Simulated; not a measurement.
Input file for 1,4-dioxane (C4H8O2) in its twist-boat conformer, SMILES O1CCOCC1, PBE-D3(BJ)/def2-SVP. The ring starts and stays in the twist-boat form (point group D2, no centre of inversion); this is not the lower-energy chair that the real molecule adopts.

Input:
```yaml
crystal:
  periodic: [false, false, false]
  atoms:
    - {symbol: C, position_ang: [-0.67313228, 1.12980853, -0.34632452]}
    - {symbol: C, position_ang: [0.67313208, 1.12980866, 0.34632452]}
    - {symbol: O, position_ang: [1.43992702, 0.00000013, 0.00000000]}
    - {symbol: C, position_ang: [0.67313228, -1.12980853, -0.34632452]}
    - {symbol: C, position_ang: [-0.67313208, -1.12980866, 0.34632452]}
    - {symbol: O, position_ang: [-1.43992702, -0.00000013, 0.00000000]}
    - {symbol: H, position_ang: [-1.24630249, 2.02662333, -0.06121024]}
    - {symbol: H, position_ang: [-0.51911083, 1.17383572, -1.44310293]}
    - {symbol: H, position_ang: [1.24630212, 2.02662355, 0.06121023]}
    - {symbol: H, position_ang: [0.51911061, 1.17383582, 1.44310292]}
    - {symbol: H, position_ang: [0.51911084, -1.17383572, -1.44310292]}
    - {symbol: H, position_ang: [1.24630249, -2.02662333, -0.06121023]}
    - {symbol: H, position_ang: [-1.24630212, -2.02662355, 0.06121023]}
    - {symbol: H, position_ang: [-0.51911062, -1.17383581, 1.44310292]}
basis:
  gaussian:
    orbitals: def2-SVP
hamiltonian:
  xc: pbe
  dispersion: d3bj
relax: {f_tol: 0.002, max_steps: 200}
```

Program output:

```
WARN dft: RAYON_NUM_THREADS=2 ignored (pool sized by the plan → 2); use --threads N
Functional definition: PBE
integrals: 0.07 GiB planned
1382 factors; their error is unknown
mean field: 0.42 GiB planned
mean field evaluation 1: about -8346.7376 eV, gradient 5.9e1 eV
mean field evaluation 2: about -8337.6112 eV, gradient 8.7e1 eV
mean field evaluation 4: about -8355.1768 eV, gradient 5.8e0 eV
mean field evaluation 8: about -8355.2433 eV, gradient 1.9e-2 eV
mean field evaluation 16: about -8355.1722 eV, gradient 4.2e-5 eV
mean field -8355.17222087 eV, -307.0469157779 hartree, gradient 1.8e-5 eV, S^2 0.000000; 0 other end points of the search recorded, 0 dependent functions left out
the calculation of the forces begins
reference -8355.17225146 eV, -307.0469169022 hartree; 24, 24 occupied and 100, 100 virtual orbitals, 1382 factors
relax step   1: F+E_penalty+E_count = -8355.46464513 eV  Δ(F+E_penalty+E_count) = +0.000e0 eV  max|allowed force component| = 6.250e-1 eV/Å  Δτ_max = 0.0000 Å  (28 SCF iters, accepted)
these checks for a lower state are left out or cut short: starts, cluster_reference, orbital_swaps, neighbouring_geometries, increment
integrals: 0.07 GiB planned
1382 factors; their error is unknown
mean field: 0.42 GiB planned
mean field -8355.20142477 eV, -307.0479890014 hartree, gradient 2.3e-5 eV, S^2 0.000000; 0 other end points of the search recorded, 0 dependent functions left out
the calculation of the forces begins
reference -8355.20145552 eV, -307.0479901315 hartree; 24, 24 occupied and 100, 100 virtual orbitals, 1382 factors
relax step   2: F+E_penalty+E_count = -8355.49231757 eV  Δ(F+E_penalty+E_count) = -2.767e-2 eV  max|allowed force component| = 2.804e-1 eV/Å  Δτ_max = 0.0143 Å  (30 SCF iters, accepted)
these checks for a lower state are left out or cut short: starts, cluster_reference, orbital_swaps, neighbouring_geometries, increment
integrals: 0.07 GiB planned
1382 factors; their error is unknown
mean field: 0.42 GiB planned
mean field evaluation 32: about -8355.2066 eV, gradient 2.4e-5 eV
mean field -8355.20662319 eV, -307.0481800396 hartree, gradient 2.4e-5 eV, S^2 0.000000; 0 other end points of the search recorded, 0 dependent functions left out
the calculation of the forces begins
reference -8355.20665402 eV, -307.0481811728 hartree; 24, 24 occupied and 100, 100 virtual orbitals, 1382 factors
relax step   3: F+E_penalty+E_count = -8355.49684793 eV  Δ(F+E_penalty+E_count) = -4.530e-3 eV  max|allowed force component| = 5.283e-2 eV/Å  Δτ_max = 0.0068 Å  (30 SCF iters, accepted)
these checks for a lower state are left out or cut short: starts, cluster_reference, orbital_swaps, neighbouring_geometries, increment
integrals: 0.07 GiB planned
1382 factors; their error is unknown
mean field: 0.42 GiB planned
mean field -8355.20678557 eV, -307.0481860070 hartree, gradient 1.9e-5 eV, S^2 0.000000; 0 other end points of the search recorded, 0 dependent functions left out
the calculation of the forces begins
reference -8355.20681641 eV, -307.0481871406 hartree; 24, 24 occupied and 100, 100 virtual orbitals, 1382 factors
relax step   4: F+E_penalty+E_count = -8355.49702963 eV  Δ(F+E_penalty+E_count) = -1.817e-4 eV  max|allowed force component| = 1.639e-2 eV/Å  Δτ_max = 0.0021 Å  (22 SCF iters, accepted)
these checks for a lower state are left out or cut short: starts, cluster_reference, orbital_swaps, neighbouring_geometries, increment
integrals: 0.07 GiB planned
1382 factors; their error is unknown
mean field: 0.42 GiB planned
mean field -8355.20660197 eV, -307.0481792599 hartree, gradient 2.4e-5 eV, S^2 0.000000; 0 other end points of the search recorded, 0 dependent functions left out
the calculation of the forces begins
reference -8355.20663280 eV, -307.0481803930 hartree; 24, 24 occupied and 100, 100 virtual orbitals, 1382 factors
relax step   5: F+E_penalty+E_count = -8355.49693393 eV  Δ(F+E_penalty+E_count) = +9.570e-5 eV  max|allowed force component| = 3.325e-2 eV/Å  Δτ_max = 0.0023 Å  (30 SCF iters, rejected (line search))
these checks for a lower state are left out or cut short: starts, cluster_reference, orbital_swaps, neighbouring_geometries, increment
integrals: 0.07 GiB planned
1382 factors; their error is unknown
mean field: 0.42 GiB planned
mean field -8355.20676642 eV, -307.0481853033 hartree, gradient 2.6e-5 eV, S^2 0.000000; 0 other end points of the search recorded, 0 dependent functions left out
the calculation of the forces begins
reference -8355.20679726 eV, -307.0481864368 hartree; 24, 24 occupied and 100, 100 virtual orbitals, 1382 factors
relax step   6: F+E_penalty+E_count = -8355.49705308 eV  Δ(F+E_penalty+E_count) = -2.345e-5 eV  max|allowed force component| = 7.196e-4 eV/Å  Δτ_max = 0.0011 Å  (22 SCF iters, accepted)
integrals: 0.07 GiB planned
1382 factors; their error is unknown
mean field: 0.42 GiB planned
mean field evaluation 64: about -8355.2719 eV, gradient 1.3e-1 eV
mean field -8355.20676642 eV, -307.0481853033 hartree, gradient 2.6e-5 eV, S^2 0.000000; 1 other end points of the search recorded, 0 dependent functions left out
the calculation of the forces begins
reference -8355.20679726 eV, -307.0481864368 hartree; 24, 24 occupied and 100, 100 virtual orbitals, 1382 factors
Total energy: -8355.49708392 eV, -307.0588542748 hartree
Atom 0 at    -0.676885     1.139215    -0.348934 Å, force     0.000276     0.000135     0.000555 eV/Å
Atom 1 at     0.676884     1.139215     0.348934 Å, force    -0.000276     0.000135    -0.000555 eV/Å
Atom 2 at     1.457533     0.000000    -0.000000 Å, force    -0.000555     0.000000     0.000000 eV/Å
Atom 3 at     0.676885    -1.139215    -0.348934 Å, force    -0.000276    -0.000135     0.000555 eV/Å
Atom 4 at    -0.676884    -1.139215     0.348934 Å, force     0.000276    -0.000135    -0.000555 eV/Å
Atom 5 at    -1.457533    -0.000000    -0.000000 Å, force     0.000555     0.000000    -0.000000 eV/Å
Atom 6 at    -1.256196     2.042827    -0.062267 Å, force    -0.000083    -0.000493    -0.000720 eV/Å
Atom 7 at    -0.519558     1.185320    -1.454980 Å, force     0.000401    -0.000485    -0.000440 eV/Å
Atom 8 at     1.256195     2.042828     0.062267 Å, force     0.000083    -0.000493     0.000720 eV/Å
Atom 9 at     0.519558     1.185320     1.454980 Å, force    -0.000401    -0.000485     0.000440 eV/Å
Atom 10 at     0.519558    -1.185320    -1.454980 Å, force    -0.000401     0.000485    -0.000440 eV/Å
Atom 11 at     1.256196    -2.042827    -0.062267 Å, force     0.000083     0.000493    -0.000720 eV/Å
Atom 12 at    -1.256195    -2.042828     0.062267 Å, force    -0.000083     0.000493     0.000720 eV/Å
Atom 13 at    -0.519558    -1.185320     1.454980 Å, force     0.000401     0.000485     0.000440 eV/Å
Dipole moment:     0.000000    -0.000000     0.000000 e Å
```

The calculation finished and met its thresholds.

Cost: around 24 core-seconds (rough).
